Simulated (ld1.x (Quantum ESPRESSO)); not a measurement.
**PBE PAW dataset for americium, scalar-relativistic all-electron reference.**

Am (Z = 95), PAW, made with ld1.x (Quantum ESPRESSO) 7.5 (PBE, scalar-relativistic). Core [Xe] 4f14 5d10, reference 5f7 6s2 6p6 6d1 7s1 7p0. Waves: 6s (bound): rcut 1.75, rcutus 1.95 bohr; 7s (bound): rcut 1.75, rcutus 1.95 bohr; 6p (bound): rcut 2.50, rcutus 3.00 bohr; 7p (bound, empty): rcut 2.50, rcutus 3.00 bohr; 6d (bound): rcut 2.05, rcutus 2.80 bohr; 6d channel at 0.3 Ry: rcut 2.05, rcutus 2.80 bohr; 5f (bound): rcut 0.95, rcutus 1.15 bohr; 5f channel at 4.35 Ry: rcut 0.95, rcutus 1.15 bohr. Local part: all-electron potential smoothed inside 2.15 bohr (lloc = -1). Core correction: a·sin(br)/r model core, default radius (core density twice the valence density). Augmentation charge: PSQ, inside the norm-conserving radii.

All-electron outer shells of the reference configuration (PBE, scalar-relativistic, ld1.x):

| shell | level (eV) | outermost node (bohr) | outermost maximum (bohr) |
| --- | --- | --- | --- |
| 5p | -232.41 | 0.39 | 0.67 |
| 5d | -110.79 | 0.41 | 0.75 |
| 6s | -50.38 | 0.73 | 1.26 |
| 6p | -22.46 | 0.83 | 1.52 |
| 7s | -3.76 | 1.66 | 3.43 |
| 5f | -2.14 | 0.41 | 0.96 |
| 6d | -1.02 | 1.01 | 2.48 |
| 7p | -0.96 | 2.16 | 5.32 |

Task: Is the overlap operator S = 1 + Σ q|β⟩⟨β| positive definite (Bessel basis up to 400 Ry)?

Result: No: its lowest eigenvalue is -0.209, in the p channel, so the generalised eigenproblem breaks down once the basis is large enough.

Task: Tests: 5f7 6s2 6p6 6d0 7s2 7p0; 5f7 6s2 6p6 6d0 7s1 7p0; 5f7 6s2 6p6 6d0 7s0 7p0; 5f7 6s2 6p6 6d0 7s1 7p1; 5f7 6s2 6p6 6d0 7s1.5 7p0; 5f7 6s2 6p6 6d0.5 7s1.5 7p0; 5f7 6s2 6p5 6d0 7s2 7p0. Which has the largest error in its energy relative to the reference configuration, and how large is it?

Result: 5f7 6s2 6p5 6d0 7s2 7p0, with -17 meV (all-electron minus pseudo) on +24.76 eV.

The ghost test of this file was not conclusive. Its overlap operator is not positive definite in a basis up to 400 Ry (lowest eigenvalue p -0.21), so the file is unfit for use: the generalised eigenproblem breaks down once the basis is large enough, and its test numbers describe a broken file.

Timing: the calculation behind this took 12 s of wall time on one thread (processor not recorded).
